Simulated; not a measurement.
Reactions of C2H8AlIn (`[CH3][Al]([CH3])[InH2]`).

Computed with an electronic-structure code on PBE0-D4/def2-TZVP structures; ΔE is electronic, products minus reactants. CCSD(T)/CBS is the MP2 limit (def2-TZVPP, def2-QZVPP) plus CCSD(T) − MP2 in def2-TZVPP, frozen cores. This one scheme is used for every species. Double bonds are as drawn, so ΔE can hold a change between cis and trans. def2 core potentials past Kr. For Ge, In outer-core shells are correlated without core-valence functions, which leaves a few kJ/mol of doubt a bond. Scalar relativity is left out up to krypton. One conformer a species, not always the lowest.

Order these by ΔE at CCSD(T)/CBS, lowest first. (An estimate is asked.)
A. `[CH3][Al]([CH3])[InH2]` + `C=CC(=C)C` → `C=[CH][Al]([CH3])[CH3]` + `C=[C](C)[InH2]`
B. `[CH3][Al]([CH3])[InH2]` + `[F][GeH2][F]` → `[CH3][Al]([CH3])[F]` + `[F][GeH2][InH2]`
C. `[CH3][Al]([CH3])[InH2]` + H₂O → `[CH3][Al]([CH3])[OH]` + `[InH3]`
D. `[CH3][Al]([CH3])[InH2]` + `O/C=C(/S)Cl` → `O/C=[C](\S)[InH2]` + `[CH3][Al]([CH3])[Cl]`

D (-50.0 kcal/mol), B (-32.4 kcal/mol), C (-22.9 kcal/mol), A (+11.5 kcal/mol).

Largest T1 diagnostic: 0.015, for `O/C=[C](\S)[InH2]`.

Wall-clock times of runs on species here (3 to 14 atoms): PBE0-D4/def2-TZVPP single point (13 runs), 0.2 to 6.5 s each; PBE0-D4/def2-TZVP vibrational analysis (13 runs), 0.8 s to 4.7 min each. They ran on 2 to 4 threads of various AMD EPYC, Arm Neoverse and Intel Xeon processors (where recorded). Some hosts were shared, so the times are rough. The program was a development build.
